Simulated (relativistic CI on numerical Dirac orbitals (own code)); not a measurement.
Ra⁵⁰⁺: sensitivity of the levels to the model

Base calculation: Dirac-Coulomb-Breit CI, separate exchange-only KLI orbitals for each configuration, model QED (radiative potential, 1s self-energy scaled to tabulated hydrogen-like ionisation energies), unscaled Slater integrals.

Configuration list (outside the closed core [Ar] 3d10): 4s2 4p6 4d2, 4s2 4p6 4d 4f, 4s2 4p5 4d3, 4s2 4p5 4d2 4f, 4s 4p6 4d3, 4s 4p6 4d2 4f, 4s2 4p6 4d 5s, 4s2 4p6 4f 5s, 4s2 4p6 4d 5p, 4s2 4p6 4f2, 4s2 4p5 4f3, 4s 4p6 4f3, 4s2 4p6 4f 5p, 4s2 4p5 4f2 5p, 4s 4p6 4f2 5p. Double excitations out of closed p, d and f shells are left out; levels of such configurations are missing from the list, as are those of other unlisted configurations, and high levels can miss mixing partners.

Variants: (1) Breit term removed; (2) only the first configuration. Shifts of the energy above 4s2 4p6 4d2 3F_2, in cm⁻¹, for the lowest level and the first level of each name with at least 55 % of one term (blank where a level changes its place among those of its configuration and J or its character, or is not in the variant):

| Level | Base | Δ(1) | Δ(2) |
| --- | --- | --- | --- |
| 4s2 4p6 4d2 3F_2 | 0 | 0 | 0 |
| 4s2 4p6 4d2 3P_0 | 94940 | -1190 | +1095 |
| 4s2 4p6 4d2 3F_3 | 367970 | +7313 | -90 |
| 4s2 4p6 4d2 3P_1 | 424980 | +5952 | +2993 |
| 4s2 4p6 4d2 1G_4 | 426102 | +8456 | +1752 |
| 4s2 4p6 4d2 3F_4 | 769867 | +14789 | +876 |
| 4s2 4p6 4d2 1S_0 | 906916 | +12137 | -2625 |
| 4s2 4p6 4d 4f 3H°_4 | 2399822 | +13395 |  |
| 4s2 4p5 4d3 3P°_1 | 2483046 | +19830 |  |
| 4s2 4p5 4d3 3I°_7 | 2489722 | +24664 |  |

At this charge energies of transitions that change n are usually good to better than 1 %, and those within a shell (Δn = 0) to a few per cent.

Ionisation energy from the two ground configurations alone: base 2806.16 eV; Breit term removed 2808.5 eV. The NIST ASD value (theoretical) is 2806 eV.

LS names give the leading component of a level, which can be under half, so a name can repeat, a term be missing and a line seem to break the LS rules.

Run times: 3 timed runs behind this took 0.09 to 2.2 s of wall time each, on one thread of Arm Neoverse N1. The hosts were shared with other jobs.
